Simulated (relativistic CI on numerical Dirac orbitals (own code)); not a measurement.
Forbidden lines of Fl⁶²⁺

Calculated at this level of theory: Dirac-Coulomb-Breit CI, separate exchange-only KLI orbitals for each configuration, a model potential for QED, unscaled Slater integrals (own radial code, finite nucleus).

CI space (outside the closed core [Ar] 3d10): 4s2 4p6 4d10 4f6, 4s2 4p6 4d9 4f7, 4s2 4p6 4d10 4f5 5s, 4s2 4p5 4d10 4f7, 4s2 4p6 4d10 4f4 5s2, 4s2 4p6 4d10 4f5 5p, 4s2 4p6 4d10 4f4 5s 5p, 4p6 4d10 4f8, 4s2 4p5 4d10 4f5 5s2. Levels of other configurations are missing.

```
λ vac (nm)                      Lower                       Upper  Type   A (s⁻¹)  E lower (eV)  E upper (eV)
    24.738  4s2 4p6 4d10 4f6 5D_2 [4]  4s2 4p6 4d10 4f6 5G_2 [23]    M1  5.53e+05        52.460       102.579
    25.379  4s2 4p6 4d10 4f6 3H_5 [7]  4s2 4p6 4d10 4f6 3H_4 [32]    M1  7.24e+05        59.974       108.827
    26.256  4s2 4p6 4d10 4f6 3H_6 [3]  4s2 4p6 4d10 4f6 3I_5 [17]    M1  5.79e+05        51.244        98.465
    26.621  4s2 4p6 4d10 4f6 3H_5 [7]  4s2 4p6 4d10 4f6 5I_6 [31]    M1  4.05e+05        59.974       106.547
    26.850  4s2 4p6 4d10 4f6 3F_3 [5]  4s2 4p6 4d10 4f6 5G_2 [23]    M1  8.53e+05        56.403       102.579
    27.121  4s2 4p6 4d10 4f6 5D_1 [2]   4s2 4p6 4d10 4f6 5D_2 [9]    M1  2.04e+06        41.030        86.746
    27.164  4s2 4p6 4d10 4f6 3G_4 [6]  4s2 4p6 4d10 4f6 5G_3 [27]    M1  1.01e+06        59.575       105.217
    27.322  4s2 4p6 4d10 4f6 3H_5 [7]  4s2 4p6 4d10 4f6 3I_6 [28]    M1  3.17e+05        59.974       105.353
    27.374  4s2 4p6 4d10 4f6 3H_6 [3]  4s2 4p6 4d10 4f6 5G_5 [15]    M1  2.59e+05        51.244        96.537
    27.423  4s2 4p6 4d10 4f6 3G_4 [6]  4s2 4p6 4d10 4f6 3H_5 [26]    M1  5.39e+05        59.575       104.787
    27.669  4s2 4p6 4d10 4f6 5D_1 [2]   4s2 4p6 4d10 4f6 7F_0 [8]    M1  3.01e+06        41.030        85.839
    28.328  4s2 4p6 4d10 4f6 3H_6 [3]  4s2 4p6 4d10 4f6 3K_7 [12]    M1  8.20e+05        51.244        95.012
    28.583  4s2 4p6 4d10 4f6 5D_2 [4]  4s2 4p6 4d10 4f6 7F_1 [13]    M1  1.33e+06        52.460        95.837
    30.218  4s2 4p6 4d10 4f6 3P_0 [1]   4s2 4p6 4d10 4f6 5D_1 [2]    M1  1.27e+06         0.000        41.030
    30.846  4s2 4p6 4d10 4f6 5D_2 [4]  4s2 4p6 4d10 4f6 7F_3 [11]    M1  7.42e+05        52.460        92.654
    30.953  4s2 4p6 4d10 4f6 3H_6 [3]  4s2 4p6 4d10 4f6 5G_6 [10]    M1  1.17e+06        51.244        91.300
    31.339  4s2 4p6 4d10 4f6 3F_3 [5]  4s2 4p6 4d10 4f6 7F_4 [14]    M1  4.01e+05        56.403        95.965
    32.211  4s2 4p6 4d10 4f6 3H_5 [7]  4s2 4p6 4d10 4f6 3I_5 [17]    M1  4.19e+05        59.974        98.465
    33.910  4s2 4p6 4d10 4f6 3H_5 [7]  4s2 4p6 4d10 4f6 5G_5 [15]    M1  4.47e+05        59.974        96.537
    34.070  4s2 4p6 4d10 4f6 3G_4 [6]  4s2 4p6 4d10 4f6 7F_4 [14]    M1  4.72e+05        59.575        95.965
```

Terms are leading LS components. Brackets give the number of a level in order of energy, since labels repeat. The list gives strong lines, with weight on those to low levels, among the lowest 400 of 9685 levels, so that lines to higher ones, which can be the strongest, are missing. Levels whose partners in the same complex of configurations lie outside the list can be far off, and so can their lines. Rates are taken at the computed energies, electric ones in the length gauge.

At this charge energies of transitions that change n are usually good to better than 1 %, and those within a shell (Δn = 0) to a few per cent.

(1) From the table, what is the radiative lifetime of 4s2 4p6 4d10 4f6 5G_2?

Answers

(1) The listed rates from this level add up to about 1.41e+06 s⁻¹, 99 % of its decay; with all channels τ = 7.06e-07 s.

LS names give the leading component of a level, which can be under half, so a name can repeat, a term be missing and a line seem to break the LS rules.

Cost: the run behind this needed 15 s (wall time) on one thread (processor not recorded).
